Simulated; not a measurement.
Reactions of `[TeH][SiH]1BC1`.

Computed with an electronic-structure code on PBE0-D4/def2-TZVP structures; ΔE is electronic, products minus reactants. CBS: MP2 limit from def2 TZ/QZ plus the TZ coupled-cluster correction, frozen cores. This one scheme is used for every species. Elements past krypton have def2 core potentials. For Br, I, Se, Te outer-core shells are correlated without core-valence functions, which leaves a few kJ/mol of doubt a bond. Scalar relativity is left out up to krypton. One conformer a species, not always the lowest.

(1) Order these by ΔE at CCSD(T)/CBS, lowest first. (An estimate is asked.)
A. `[TeH][SiH]1BC1` + `OC=[Se]` → `[Se]=C[TeH]` + `O[SiH]1BC1`
B. `[TeH][SiH]1BC1` + H₂O → `O[SiH]1BC1` + H₂Te
C. `[TeH][SiH]1BC1` + `OC[SiH2]Br` → `Br[SiH]1BC1` + `OC[SiH2][TeH]`
D. `[TeH][SiH]1BC1` + `NB(O)O` → `O[SiH]1BC1` + `NB(O)[TeH]`
E. `[TeH][SiH]1BC1` + `BNC` → `BNC[TeH]` + `B1C[SiH2]1`
F. `[TeH][SiH]1BC1` + HI → `I[SiH]1BC1` + H₂Te

Largest T1 diagnostic: 0.017, for `OC=[Se]`.

Answers

(1) A (-41.6 kJ/mol), F (-30.6 kJ/mol), B (-11.1 kJ/mol), C (+6.3 kJ/mol), D (+60.3 kJ/mol), E (+97.6 kJ/mol).

Wall-clock times of runs on species here (2 to 10 atoms): PBE0-D4/def2-TZVP relaxation (16 runs), 0.8 to 65 s each; PBE0-D4/def2-TZVP vibrational analysis (14 runs), 0.8 s to 4.9 min each. They ran on 2 to 4 threads of various AMD EPYC, Arm Neoverse and Intel Xeon processors (where recorded). Some hosts were shared with other jobs. The program was a development build.
